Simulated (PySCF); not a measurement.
Compound: In(OMe2)H3, C₂H₉InO.
SMILES: `[H][In]([H])([H])<-[O](C)C`

Jobs on this species (13 atoms, 78 electrons) with PySCF (density fitting). Hardware of each: an x86-64 server with one thread, no GPU, on a shared host. The host was shared with other jobs, so the times are rough.

```csv
level and settings,work,basis functions,SCF cycles,wall time
"PBE0-D3(BJ)/def2-SVP, grid level 1",geometry optimisation from a GFN2-xTB start,113,?,?
CAM-B3LYP/def2-SVPD,"10 singlets by full TDDFT, 4 Tamm–Dancoff triplets, polarisability, ΔSCF ions",167,?,?
KT2/pcSseg-1 (def2-TZVP on In),shieldings,146,14,14 s
PBE0/pcSseg-1 (def2-TZVP on In),"shieldings, charges and field gradients",146,11,9.0 s
```

Question: Fill in the missing figures.

Answer: 
- PBE0-D3(BJ)/def2-SVP, grid level 1; geometry optimisation from a GFN2-xTB start: 41 s, 65 SCF cycles
- CAM-B3LYP/def2-SVPD; 10 singlets by full TDDFT, 4 Tamm–Dancoff triplets, polarisability, ΔSCF ions: 40 s, 11 SCF cycles

Question: What do all jobs in the table cost together?

Answer: About 1.7 min; the longest takes about 39 % of that, and about 4.6 times as long as the shortest.
